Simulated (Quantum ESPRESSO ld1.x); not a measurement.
Ac X, configuration [Hg]. Method: scalar-relativistic Kohn-Sham, revPBE, spin-unpolarised, spherical densities, point nucleus; computed with ld1.x of Quantum ESPRESSO 7.5.

Normalised radial functions P(r) = r R(r), r in bohr:

| r | 5p | 7s |
|---|---|---|
| 0.001887 | 0.0126 | 0.0584 |
| 0.002558 | 0.0204 | 0.0679 |
| 0.003466 | 0.0328 | 0.0766 |
| 0.004698 | 0.0525 | 0.0823 |
| 0.006367 | 0.0825 | 0.0820 |
| 0.008629 | 0.1266 | 0.0716 |
| 0.0116 | 0.1856 | 0.0475 |
| 0.01572 | 0.2608 | 0.0059 |
| 0.02131 | 0.3376 | -0.0493 |
| 0.02888 | 0.3835 | -0.1031 |
| 0.03914 | 0.3434 | -0.1253 |
| 0.05304 | 0.1598 | -0.0815 |
| 0.07132 | -0.1543 | 0.0308 |
| 0.09665 | -0.4693 | 0.1534 |
| 0.131 | -0.4846 | 0.1539 |
| 0.1775 | -0.0144 | -0.0318 |
| 0.2406 | 0.6230 | -0.2319 |
| 0.3261 | 0.6850 | -0.1473 |
| 0.4419 | -0.1260 | 0.2017 |
| 0.5941 | -1.0759 | 0.3402 |
| 0.8052 | -1.3216 | -0.0331 |
| 1.091 | -0.8299 | -0.4829 |
| 1.479 | -0.2863 | -0.2750 |
| 2.004 | -0.0496 | 0.4736 |
| 2.717 | -0.0036 | 0.7917 |
| 3.652 | -0.0001 | 0.4252 |
| 4.95 | 0.0000 | 0.0836 |
| 6.708 | 0.0000 | 0.0051 |

5p: eigenvalue -285.29 eV, 3 radial nodes at r = 0.0623, 0.179, 0.426 bohr, <r> = 0.800 bohr, 90 % of the charge inside 1.14 bohr. 7s (empty): eigenvalue -74.811 eV, 6 radial nodes at r = 0.0163, 0.0665, 0.171, 0.374, 0.790, 1.67 bohr, <r> = 2.58 bohr, 90 % of the charge inside 3.54 bohr.

Run time: the calculation behind this took 1.8 s on one thread (processor not recorded).
